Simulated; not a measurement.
Isolated molecules relaxed with PBE0-D4/def2-TZVP; ΔE leaves out vibrations. CCSD(T)/CBS adds triple-zeta CCSD(T) − MP2 to the extrapolated MP2 energy (def2 sets, frozen cores). This one scheme is used for every species. Functionals use def2-TZVPP. One conformer a species, not always the lowest.

`C=CS[Si](F)(F)F` + NH₃ → `N[Si](F)(F)F` + `C=CS`  (ligand exchange at the Si–S bond)

| species | r2SCAN-D4 energy (Eh) |
| --- | --- |
| `C=CS[Si](F)(F)F` | -1065.42160 |
| NH₃ | -56.54866 |
| `N[Si](F)(F)F` | -645.23170 |
| `C=CS` | -476.74670 |

Problem. Work out ΔE.

Solution. ΔE = (-645.23170) + (-476.74670) − (-1065.42160) − (-56.54866) = -0.00814 Eh = -5.1 kcal/mol. CCSD(T)/CBS gives -4.8 kcal/mol.

Largest T1 diagnostic among the species: 0.012.

From PBE to PBE0 (25 % exact exchange), in def2-TZVPP and without D4, ΔE moves by −0.9 kcal/mol. The D4 term adds +2.5 kcal/mol with B3LYP and +1.4 kcal/mol with PBE0; it sums over pairs of atoms, weighted by their polarisabilities, and B3LYP, whose exchange is more repulsive, gets the larger term.

B3LYP here is the variant with VWN-RPA as its local correlation; programs differ in this.

Wall-clock times of runs on species here: PBE0-D4/def2-TZVP relaxation (4 runs), 2.4 to 79 s each. They ran on 2 to 4 threads of AMD EPYC 7R13 or Intel Xeon Platinum 8488C (where recorded), plus one NVIDIA H100 GPU for one of the runs. Some shared hosts and GPUs; development build.
